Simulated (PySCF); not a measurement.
Compound: C5H10FN.
Numbering: `[F:1][C@@H:2]1[CH2:3][CH2:4][CH2:5][NH:6][CH2:7]1` (hydrogens: H8 on C2; H9, H10 on C3; H11, H12 on C4; H13, H14 on C5; H15 on N6; H16, H17 on C7)

Structure optimised with GFN2-xTB, isolated species.

Some entries are withheld.

```
coordinate    value
     F1–C2        ?
     C2–C3  1.526 Å
     C3–C4  1.529 Å
     C4–C5        ?
     C5–N6        ?
     N6–C7  1.448 Å
     C2–C7        ?
     C2–H8  1.098 Å
     C3–H9  1.092 Å
    C3–H10  1.092 Å
    C4–H11  1.093 Å
    C4–H12  1.091 Å
    C5–H13  1.092 Å
    C5–H14  1.095 Å
    N6–H15  1.017 Å
    C7–H16  1.092 Å
    C7–H17  1.094 Å
  F1–C2–C3   109.2°
  F1–C2–C7   108.6°
  C3–C2–C7   111.2°
  C2–C3–C4   110.5°
  C3–C4–C5        ?
  C4–C5–N6        ?
  C5–N6–C7   111.6°
  C2–C7–N6        ?
```

Fill in the missing values.

- F1–C2 = 1.388 Å, drawn single (alkyl fluorine to sp3 C–F carbon); 0.06 Å above the sum of covalent radii, 1.33 Å.
- C4–C5 = 1.532 Å, drawn single (ring CH2 carbon to sp3 carbon bound to nitrogen); 0.01 Å above the sum of covalent radii, 1.52 Å.
- C5–N6 = 1.452 Å, drawn single (sp3 carbon bound to nitrogen to secondary amine nitrogen); 0.02 Å below the sum of covalent radii, 1.47 Å.
- C2–C7 = 1.536 Å, drawn single (sp3 C–F carbon to sp3 carbon bound to nitrogen); 0.02 Å above the sum of covalent radii, 1.52 Å.
- C3–C4–C5 = 109.8°, at the ring CH2 carbon, inside a 6-membered ring; the outer atoms are 2.504 Å apart.
- C4–C5–N6 = 112.6°, at the sp3 carbon bound to nitrogen, inside a 6-membered ring; the outer atoms are 2.483 Å apart.
- C2–C7–N6 = 113.4°, at the sp3 carbon bound to nitrogen, inside a 6-membered ring; the outer atoms are 2.494 Å apart.

Radii are Cordero's, carbon taken as 0.76, 0.73 or 0.69 Å for four, three, and two or fewer neighbours.

Whether it is a minimum is left open (no frequencies). One conformer, not necessarily the lowest (F1–C2–C3–C4 -68°, C2–C3–C4–C5 -54°, C3–C4–C5–N6 57°, C4–C5–N6–C7 -58°).

All values are computed, not measured.

The B3LYP/pcJ-1 indirect spin-spin coupling run behind this (17 atoms in its input) needed 83 s of wall time on one thread of Arm Neoverse V2, with a peak memory of 1.1 GiB. The host was shared with other jobs, which can slow a run.
